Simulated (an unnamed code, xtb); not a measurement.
**Ranking isomers of C4H8BBr**

3 gas-phase structures of C4H8BBr, from a drawn sample of its isomers (lower ones may exist). Each was relaxed with GFN2-xTB; where two conformers were screened, the lower at r2SCAN-D4/def2-SVP is listed:

A. `C/C=C/CBBr`, a singlet
B. `BrBC1CCC1`, a singlet
C. `BrB1CCCC1`, a singlet

Estimate their order in r2SCAN-D4/def2-SVP energy at these geometries, lowest first.

Calculated order at r2SCAN-D4/def2-SVP: C (0.0), A (27.2), B (33.6) kcal/mol.

Energies above the lowest of each column, in kcal/mol; the last columns are at B3LYP-D3(BJ)/def2-SVP geometries:

```tsv
structure	GFN2-xTB	HF/STO-3G	r2SCAN-D4/def2-SVP	B3LYP-D3(BJ)/def2-SVP	CCSD(T)/def2-SVP + ΔMP2/def2-TZVPP
C	0.0	0.0	0.0	0.0	0.0
A	18.4	52.5	27.2	23.2	23.4
B	11.1	33.4	33.6	30.6	30.0
```

Every level run on C puts it lowest or level with the lowest. Flexible structures stand in one conformer each, not always the lowest. ΔMP2 is the change of the MP2 energy from the smaller to the larger basis.

Programs: unnamed code, xtb 6.7.1.

Wall time of the runs with 14 atoms in the input: unnamed code (15 runs), 0.2 to 48 s each. They ran on 4 threads of Arm Neoverse V1. Each time covers all that its run computed. The hosts were shared with other jobs. The unnamed code was a development build.
